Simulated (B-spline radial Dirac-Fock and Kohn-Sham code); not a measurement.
# Pa²⁺: scattering cross sections and density moments

System: protactinium as Pa²⁺, [Rn] 5f2 6d1, inside a Watson sphere of charge -2 and radius 1.6 Å (a model of the Madelung potential; inside it an electron's potential energy is raised by 18.0 eV).

These are calculated numbers from a radial B-spline solver; the model is relativistic Hartree-Fock (Dirac-Fock) wave functions, averaged over the configuration.

- Sum of ⟨r⟩: 53.21 bohr
- Sum of ⟨r²⟩: 107.5 bohr²
- Sum of ⟨1/r⟩: 770.53 per bohr
- Langevin diamagnetic susceptibility: -85.1 × 10⁻⁶ cm³/mol
- Lamb shielding (α²/3)Σ⟨1/r⟩: 13680 ppm

Coherent scattering is the Thomson cross section weighted by f₀², without anomalous dispersion; incoherent scattering is Klein-Nishina weighted by S. The Lamb formula is the non-relativistic shielding expression. Electron correlation is left out.

```tsv
hν (keV)	coherent (b)	incoherent (b)	incoherent per electron (b)
1	5059	1.319	0.0148
5	3399	9.016	0.101
8.0478	2521	13.59	0.153
10	2120	16.05	0.180
20	1034	24.73	0.278
50	294.9	34.36	0.386
100	96.61	36.33	0.408
200	28.87	33.15	0.372
```

Incoherent scattering overtakes coherent scattering between 100 and 200 keV.
